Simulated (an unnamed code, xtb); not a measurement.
Breaking the B1–H3 bond in BFHI (SMILES FBI) (multiplicity 1 held, fragments rigid). Energies count from the point at 1.186 Å.
Geometry at that point (charge 0, multiplicity 1):
```csv
atom,x (Å),y (Å),z (Å)
B,-0.2447,-1.3335,0.8064
F,0.7923,-1.7438,1.4967
H,-1.2601,-1.9458,0.8179
I,-0.0877,0.4586,-0.3457
```

R- and RO- levels are restricted; in cc, def2 and unpolarised 6-31G sets they are followed outwards from rest. Unrestricted levels (U-) break spin symmetry where that is lower. Active spaces are followed from a long bond inwards. Levels need not reach the same state.

Correlated levels freeze the cores. Filled d and f shells under p-block atoms count as core.

Programs: the unnamed code with Gaussian orbitals; xtb for the GFN methods. Each number belongs to the level named beside it. In def2 rows elements past Kr take small-core potentials, without spin–orbit coupling. The GFN methods have no spin term and hold the electronic entropy of 300 K.

```csv
level,energy at R = 3.794 Å (eV)
GFN2-xTB,5.487
U-HF/def2-SVP,3.817
R-MP2/def2-SVP,5.962
U-MP2/def2-SVP,4.462
R-SCS-MP2/def2-SVP,(withheld)
R-CCSD(T)/def2-SVP,4.231
"SC-NEVPT2 on CASSCF(2,2)/def2-SVP",4.404
"FIC-MRCISD on CASSCF(2,2)/def2-SVP",4.515
"FIC-MRCISD+Q on CASSCF(2,2)/def2-SVP",4.547
```

At this stretch restricted coupled cluster breaks down: the R-CCSD(T) value of 4.231 eV falls below all three multireference values, which is a failure of the method on a closed-shell reference and not the bond's true energy.

### Question
Fill in the missing entries.

### Answer

- R-SCS-MP2/def2-SVP, energy at R = 3.794 Å (eV): 5.717

Doubts at one or more of the structures used: a spin-contaminated determinant (U-HF/def2-SVP, U-MP2/def2-SVP); a restricted determinant that unrestricted orbitals would lower (R-MP2/def2-SVP, R-SCS-MP2/def2-SVP, R-CCSD(T)/def2-SVP); other coupled-cluster roots lie near (R-CCSD(T)/def2-SVP); T1 above 0.05 (R-CCSD(T)/def2-SVP).
